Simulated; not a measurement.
Input:

Input:
```yaml
crystal:
  periodic: [false, false, false]
  atoms:
    - {symbol: B, position_ang: [-0.00000000, -0.00000000, -1.79722629]}
    - {symbol: I, position_ang: [0.00000000, 0.00000000, 0.16954965]}
basis:
  gaussian:
    orbitals: def2-SVPD
total_charge: 1
magnetization: {spin_polarized: true, initial_magnetization: 1}
correlation: {method: ccsd_t, electrons: outside_noble_gas}
output: {forces: true}
```

**Question.** What final total energy does it print?

**Answer.** -321.10314 Eh (CCSD(T)/def2-SVPD). The basis has 55 functions.
